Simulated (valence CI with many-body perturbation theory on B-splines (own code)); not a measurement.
## Sg25+: electric-dipole lines

Computed by valence CI with perturbative core correlation (CI+MBPT): three valence electrons over a frozen Dirac-Fock core [Xe] 4f14 5d10, radial functions for each j: 8 s, 8 p, 9 d, 9 f, 6 g, 3 h, 2 i, with the one-electron correlation potential Σ1 (screened to all orders), the two-electron term Σ2, the three-electron term Σ3, Breit, model QED; selected single and double excitations, second order for the rest (own B-spline code, finite nucleus).

No measured spectrum was set against this ion. As an estimate, terms of the open shell hold to a few per cent of their energy, and close levels can change places; configurations with another count of f electrons can be misplaced by thousands of cm⁻¹. Core correlation moves these levels by up to 13000 cm⁻¹, and in measured spectra 5 to 20 % of such shifts remained as error; rates that hang on mixing are uncertain with them. The start configuration was taken from a lighter ion of the sequence.

Lines 201 to 222 of 222 in falling wavelength, among levels below 194420 cm⁻¹, chosen from the strongest by gf and those to the six lowest levels. Wavelengths and rates use the calculated energies, so an error of 2000 cm⁻¹ moves a line at 735.7 Å by 1.5 % and its rate by three times that or more. Electric multipoles are in the length gauge, E1 and E2 with the static RPA response of the core. Weak lines are less certain than strong ones. Lines between different terms over intervals too small for the method are left out, as are lines whose strength nearly cancels. Where a level lies close to another of its J and parity, the split of strength between their lines is uncertain. The highest levels of a list are the least certain.

Levels are named by their leading jj configuration (3d3/2^4 stands for four electrons in 3d with j = 3/2), which in mixed levels can hold well under half, so a name can repeat and another be missing. Letters in brackets count levels of one name in rising energy.

| λ vac (Å) | Upper | Lower | A (s⁻¹) | log gf | Branch % |
| --- | --- | --- | --- | --- | --- |
| 735.7 | (5f7/2^2 6s) J=3/2 | (5f5/2 6s^2) J=5/2 | 5.54e+05 | -3.74 | 94.9 |
| 727.6 | (5f5/2^2 5f7/2) J=7/2 [c] | (5f5/2^2 6s) J=9/2 | 1.76e+04 | -4.95 | 10.3 |
| 725.8 | (5f5/2 5f7/2^2) J=9/2 [b] | (5f5/2^2 6s) J=9/2 | 7.65e+04 | -4.22 | 36.8 |
| 711.8 | (5f7/2^3) J=9/2 | (5f5/2 5f7/2 6s) J=11/2 [a] | 2.09e+05 | -3.80 | 39.9 |
| 708.0 | (5f5/2 5f7/2^2) J=11/2 [b] | (5f5/2^2 6s) J=9/2 | 2.68e+04 | -4.62 | 11.9 |
| 706.6 | (5f5/2 5f7/2^2) J=5/2 [b] | (5f5/2^2 6s) J=5/2 | 1.89e+05 | -4.07 | 40.8 |
| 703.7 | (5f5/2 5f7/2^2) J=3/2 [b] | (5f5/2^2 6s) J=3/2 | 2.00e+05 | -4.23 | 20.5 |
| 696.7 | (5f5/2 5f7/2^2) J=5/2 [a] | (5f5/2^2 6s) J=7/2 | 9.71e+02 | -6.37 | 0.8 |
| 686.3 | (5f5/2^2 5f7/2) J=7/2 [c] | (5f5/2^2 6s) J=7/2 | 7.57e+03 | -5.37 | 4.4 |
| 684.8 | (5f5/2 5f7/2^2) J=9/2 [b] | (5f5/2^2 6s) J=7/2 | 4.77e+04 | -4.47 | 22.9 |
| 676.3 | (5f5/2 5f7/2^2) J=5/2 [b] | (5f5/2^2 6s) J=3/2 | 1.09e+05 | -4.35 | 23.4 |
| 646.1 | (5f5/2 5f7/2^2) J=7/2 [b] | (5f5/2^2 6s) J=5/2 | 4.65e+03 | -5.63 | 0.6 |
| 618.2 | (5f5/2 5f7/2^2) J=7/2 [c] | (5f5/2^2 6s) J=5/2 | 2.75e+04 | -4.90 | 1.1 |
| 618.0 | (5f5/2 5f7/2^2) J=5/2 [b] | (5f5/2^2 6s) J=7/2 | 3.74e+04 | -4.89 | 8.1 |
| 608.6 | (5f5/2 5f7/2^2) J=9/2 [c] | (5f5/2^2 6s) J=9/2 | 6.03e+03 | -5.48 | 1.7 |
| 599.5 | (5f5/2 5f7/2^2) J=7/2 [b] | (5f5/2^2 6s) J=9/2 | 5.41e+04 | -4.63 | 7.2 |
| 579.5 | (5f5/2 5f7/2^2) J=9/2 [c] | (5f5/2^2 6s) J=7/2 | 1.93e+04 | -5.01 | 5.5 |
| 575.5 | (5f5/2 5f7/2^2) J=7/2 [c] | (5f5/2^2 6s) J=9/2 | 1.77e+06 | -3.15 | 73.4 |
| 571.3 | (5f5/2 5f7/2^2) J=7/2 [b] | (5f5/2^2 6s) J=7/2 | 1.78e+04 | -5.16 | 2.4 |
| 562.5 | (5f7/2^3) J=9/2 | (5f5/2^2 6s) J=9/2 | 5.31e+04 | -4.60 | 10.1 |
| 549.4 | (5f5/2 5f7/2^2) J=7/2 [c] | (5f5/2^2 6s) J=7/2 | 3.36e+05 | -3.92 | 14.0 |
| 537.5 | (5f7/2^3) J=9/2 | (5f5/2^2 6s) J=7/2 | 2.41e+04 | -4.98 | 4.6 |

Task: How does gf follow from A for the line at 618.2 Å?

Result: gf = 1.4992 × (2J+1)_upper × A / σ², with σ = 161750 cm⁻¹ and 2J+1 = 8: gf = 1.26e-05.

The run behind this took 3 min of wall time on one thread of Arm Neoverse V1. The host was shared, so the time is rough.
